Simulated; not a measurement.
Consider the cleavage of the In–B bond: `[BH2][In]([CH3])[SiH3]` + HCl → `[CH3][In]([SiH3])[Cl]` + BH₃.

Gas-phase electronic energies from the program, PBE0-D4/def2-TZVP geometries. CCSD(T)/CBS adds triple-zeta CCSD(T) − MP2 to the extrapolated MP2 energy (def2 sets, frozen cores). This one scheme is used for every species. DFT in def2-TZVPP. def2 core potentials past Kr. For In outer-core shells are correlated without core-valence functions, which leaves a few kJ/mol of doubt a bond.

`[BH2][In]([CH3])[SiH3]`:

Z-matrix (Å, degrees):
```
C
In 1 2.164
H 1 1.092 2 108.9
H 1 1.092 2 109.4 3 117.4
H 1 1.089 2 112.4 3 -121.0
Si 2 2.596 1 113.1 3 -63.2
B 2 2.232 1 126.1 3 117.6
H 6 1.492 2 112.4 1 28.5
H 6 1.491 2 113.6 1 150.5
H 6 1.494 2 109.6 1 -90.2
H 7 1.198 2 122.0 1 91.3
H 7 1.198 2 121.9 1 -91.0
```

HCl:

Cartesian coordinates in Å:
```
Cl 0.414 -0.369 -0.319
H -0.414 0.369 0.319
```

`[CH3][In]([SiH3])[Cl]`:

Z-matrix (Å, degrees):
```
C
In 1 2.141
H 1 1.091 2 110.2
H 1 1.091 2 110.0 3 -119.4
H 1 1.089 2 109.0 3 120.4
Si 2 2.565 1 137.7 3 57.7
Cl 2 2.365 1 110.5 3 -122.4
H 6 1.489 2 109.9 1 -56.4
H 6 1.484 2 111.0 1 -177.2
H 6 1.489 2 109.7 1 62.1
```

BH₃:

```xyz
4

B     0.000    0.000    0.000
H     0.499    1.074    0.151
H    -0.545   -0.265   -1.028
H     0.046   -0.808    0.877
```

```csv
level,ΔE (kJ/mol)
r2SCAN-D4,-149.4
BHLYP,-163.6
```

Question: What does CCSD(T)/CBS give? (Best estimate.)

Answer: Computed: -149.7 kJ/mol. The listed levels differ from it by 0.3, -13.9 kJ/mol.

Largest T1 diagnostic among the species: 0.013.

Leaving LDA and LC-ωPBE aside and taking each functional with its dispersion term where it has one, the values, not all of them listed here, spread over 27.7 kJ/mol, from BHLYP-D4 to PBE-D4. LDA lies +11.7 kJ/mol from PBE without D4. In def2-TZVPP, CCSD(T) changes the Hartree–Fock value by +35.8 kJ/mol (the triples alone add +2.1 kJ/mol) and MP2 changes it by +27.9 kJ/mol. From PBE to PBE0 (25 % exact exchange), in def2-TZVPP and without D4, ΔE moves by −7.4 kJ/mol.

CCSD(T)/CBS has its own doubt, a few kJ/mol and more with outer-core shells, so smaller differences from it don't rank the levels.

Wall-clock times of runs on species here (2 to 12 atoms): PBE0-D4/def2-TZVPP single point (4 runs), 0.2 to 2.8 s each on 2 to 4 threads; PBE-D4/def2-TZVPP single point (4 runs), 0.25 to 2.2 s each on 2 to 4 threads; r2SCAN-D4/def2-TZVPP single point (4 runs), 0.6 to 4.3 s each on 2 to 4 threads; LC-wPBE/def2-TZVPP single point, 2.3 s on 4 threads; CCSD(T)/def2-TZVPP single point (4 runs), 0.25 s to 2.2 min each on 2 to 4 threads; PBE0-D4/def2-TZVP vibrational analysis (4 runs), 1.5 s to 2.2 min each on 2 to 4 threads. The processor was Intel Xeon Platinum 8488C (where recorded). Some hosts were shared, so the times are rough. The program was a development build.
